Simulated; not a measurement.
# Cost against result

Saddle point of CH$_{9}$NOSi, closed shell (CH₇NSi ([CH3][NH][SiH3]) + H₂O → SiH₄O ([OH][SiH3]) + CH₅N ([CH3][NH2]); bonds formed: Si1–O8, N2–H7; bonds broken: Si1–N2, H7–O8), PBE0-D4/def2-TZVP structure:

```
13
angstrom
Si -0.1603 0.2295 1.2374
N 0.1254 -0.5685 -0.4281
C -0.8045 -0.1958 -1.4903
H -0.5582 1.6556 1.1812
H 0.5684 -0.3379 2.4055
H -1.5212 -0.4150 1.4648
H 1.1935 0.0281 -0.2947
O 1.6643 0.8555 0.5285
H 0.1905 -1.5768 -0.3436
H -0.7518 0.8828 -1.6450
H -1.8344 -0.4543 -1.2274
H -0.5417 -0.6900 -2.4274
H 2.4302 0.5868 1.0390
```

Barriers are electronic and count from the start structure reached by relaxing down the imaginary mode.

Program: an electronic-structure code. Basis: as named in each row. Cores are frozen in the correlated methods. B3LYP uses VWN-RPA correlation. Extrapolation: Hartree–Fock as exp(−7.88 √X), correlation as X^−2.97.

Times are rough, for one single point on 4 threads of a shared host (Intel Xeon).

The estimate by CCSD(T) at an estimated basis limit (MP2 extrapolated from triple and quadruple zeta, plus CCSD(T) − MP2 in triple zeta) is 102.9 kJ/mol.

```tsv
method	basis	time (s)	barrier (kJ/mol)	method less estimate
HF	STO-3G	under 1	165.1	62.2
PBE-D4	STO-3G	under 1	-13.9	-116.8
SPW92	def2-SVP	1	27.3	-75.6
B3LYP-D4	6-31G	2	61.0	-42.0
PBE-D4	def2-SVP	2	59.7	-43.2
PBE0-D4	def2-SVP	2	75.5	-27.4
SPW92	def2-TZVPP	2	47.3	-55.6
PBE-D4	def2-TZVPP	4	77.8	-25.1
BLYP-D4	def2-TZVPP	4	93.5	-9.4
PBE0-D4	def2-TZVPP	4	89.5	-13.4
B3LYP-D4	def2-TZVPP	4	101.1	-1.8
BHLYP-D4	def2-TZVPP	5	114.2	11.3
wB97M-V	def2-SVP	6	79.2	-23.7
r2SCAN-D4	def2-TZVPP	6	85.3	-17.6
CAM-B3LYP-D4	def2-TZVPP	6	99.9	-3.0
r2SCAN0-D4	def2-TZVPP	7	93.6	-9.3
CCSD(T)	def2-SVP	8	102.1	-0.8
RPA on PBE	def2-TZVPP	10	101.9	-1.0
B2PLYP	def2-TZVPP	11	103.3	0.4
B97M-V	def2-TZVPP	12	99.5	-3.4
PBE-QIDH	def2-TZVPP	12	96.1	-6.8
wB97X-V	def2-TZVPP	13	98.0	-4.9
wB97M-V	def2-TZVPP	13	95.6	-7.3
MP2	def2-QZVPP	45	96.9	-6.0
CCSD(T)	def2-TZVPP	160	102.7	-0.2
```

All methods are single points on the PBE0-D4 structures; a negative value means that the method puts the saddle structure below the start.

The T1 diagnostic stays at or below 0.011.

The step is the kind of ligand exchange by which a precursor binds to a hydroxyl group, or is hydrolysed, in atomic layer deposition of oxides.

Labels in which every atom is bracketed show which atoms are joined, not bond orders.
